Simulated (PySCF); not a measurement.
A PySCF script (with the pyscf-properties extension) for the NMR shieldings of `[SiH3][Se][SiH]1CC1`, C₂H₈SeSi₂, on a GFN2-xTB geometry:

```python
import basis_set_exchange as bse
import numpy as np
from pyscf import gto, dft
from pyscf.prop import nmr

atoms = """
Si    2.410494    0.161250    0.122498
Se    1.191395    1.835890   -0.834478
Si   -0.940299    1.006877   -0.828620
C    -1.517017   -0.210024    0.488071
C    -1.268587   -0.846427   -0.893919
H     3.764148    0.692277    0.143089
H     2.294604   -1.032126   -0.709791
H     1.884429   -0.081395    1.461821
H    -1.822859    1.978321   -1.443128
H    -0.853607   -0.528275    1.280305
H    -2.545095   -0.201172    0.818368
H    -0.453787   -1.555478   -0.946880
H    -2.148205   -1.219231   -1.397559
"""
names = dict.fromkeys(["Si", "Se", "C", "H"], "pcSseg-1")
basis = {el: gto.basis.parse(bse.get_basis(n, elements=[el], fmt="nwchem")) for el, n in names.items()}
mol = gto.M(atom=atoms, basis=basis, charge=0, verbose=0)
mf = dft.RKS(mol, xc="PBE0")
mf.grids.level = 2
mf.grids.alignment = dft.numint.BLKSIZE   # the property module wants whole blocks of grid points
mf.conv_tol = 1e-9
mf.kernel()

calc = nmr.RKS(mf)   # GIAO
C = mf.mo_coeff
Co = C[:, mf.mo_occ > 0]
resp = mf.gen_response(singlet=True, hermi=2)
def vind(x):   # induced exchange potential for any number of trial vectors
    d = np.einsum("pi,xij,qj->xpq", C, 2 * x.reshape(-1, C.shape[1], Co.shape[1]), Co, optimize=True)
    return np.einsum("xpq,pi,qj->xij", resp(d - d.transpose(0, 2, 1)), C, Co, optimize=True).ravel()
mo1, _ = nmr.rhf.solve_mo1(calc, with_cphf=vind)
sigma = calc.kernel(mo1)
for i, s in enumerate(sigma):   # ppm
    w = np.linalg.eigvalsh((s + s.T) / 2)
    print("%2d %-2s iso %8.1f  s11 %8.1f  s22 %8.1f  s33 %8.1f" % (i, mol.atom_pure_symbol(i), w.mean(), *w))
```

Problem. What does it print?

Solution. 
```
 0 Si iso    414.1  s11    379.3  s22    406.3  s33    456.8
 1 Se iso   2480.1  s11   2176.3  s22   2419.4  s33   2844.7
 2 Si iso    439.3  s11    285.0  s22    352.8  s33    679.9
 3 C  iso    190.0  s11    168.2  s22    191.1  s33    210.8
 4 C  iso    190.2  s11    168.3  s22    190.9  s33    211.4
 5 H  iso     27.3  s11     22.7  s22     24.7  s33     34.5
 6 H  iso     27.1  s11     22.7  s22     25.2  s33     33.4
 7 H  iso     27.1  s11     22.7  s22     25.3  s33     33.3
 8 H  iso     27.6  s11     21.3  s22     24.7  s33     36.9
 9 H  iso     30.6  s11     24.9  s22     29.0  s33     38.0
10 H  iso     31.0  s11     25.3  s22     26.8  s33     41.0
11 H  iso     30.7  s11     24.9  s22     29.0  s33     38.1
12 H  iso     31.0  s11     25.3  s22     26.8  s33     41.0
```

These numbers come from an equivalent density-fitted implementation of the same equations, which agrees with the script to about 0.01 ppm for H and up to a few tenths of a ppm for heavy atoms, so last digits may differ.

Relativistic effects, spin–orbit coupling among them, are left out; they matter for Se and for the light atoms bonded to it.

Size and cost of the density-fitted run: 163 basis functions, 36 s wall time on 1 thread of an Arm Neoverse N1, shared host; peak memory 0.82 GiB.
